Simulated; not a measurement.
Reactions of `[NH2][Zn][O][SiH3]`.

Program: an electronic-structure code. Geometries: PBE0-D4/def2-TZVP. ΔE: electronic, gas phase. CBS: MP2 limit from def2 TZ/QZ plus the TZ coupled-cluster correction, frozen cores. This one scheme is used for every species. For Mg, Sc outer-core shells are correlated without core-valence functions, which leaves a few kJ/mol of doubt a bond. Scalar relativity is left out up to krypton. Each species was taken in one conformer, which may not be the lowest.

Problem. Order these by ΔE at CCSD(T)/CBS, lowest first. (Estimate.)
A. `[NH2][Zn][O][SiH3]` + PH₃ → `[SiH3]P` + `[NH2][Zn][OH]`
B. `[NH2][Zn][O][SiH3]` + `[SiH3][O][Mg][Cl]` → `[SiH3][O][Zn][O][SiH3]` + `[NH2][Mg][Cl]`
C. `[NH2][Zn][O][SiH3]` + `C[O][Sc]([OH])[OH]` → `[OH][Sc]([OH])[O][SiH3]` + `C[O][Zn][NH2]`
D. `[NH2][Zn][O][SiH3]` + `CN(C)N` → `CN(C)N[SiH3]` + `[NH2][Zn][OH]`
E. `[NH2][Zn][O][SiH3]` + `O[Si](O)(Cl)Cl` → `O[Si](Cl)(Cl)O[SiH3]` + `[NH2][Zn][OH]`
F. `[NH2][Zn][O][SiH3]` + `BC(C)C` → `[BH2][Zn][NH2]` + `CC(C)O[SiH3]`
G. `[NH2][Zn][O][SiH3]` + CH₃OH → `C[O][Zn][O][SiH3]` + NH₃

Solution. G (-2.6 kcal/mol), E (+0.7 kcal/mol), C (+2.6 kcal/mol), B (+13.6 kcal/mol), D (+18.7 kcal/mol), A (+21.4 kcal/mol), F (+33.9 kcal/mol).

Largest T1 diagnostic: 0.017, for `[NH2][Zn][OH]`.

Wall-clock times of runs on species here: PBE0-D4/def2-TZVP vibrational analysis (18 runs), 7.5 s to 5.3 min each. They ran on 2 to 4 threads of various AMD EPYC and Arm Neoverse processors (where recorded), plus one NVIDIA H100 GPU for 2 of the runs. Some shared hosts and GPUs; development build.
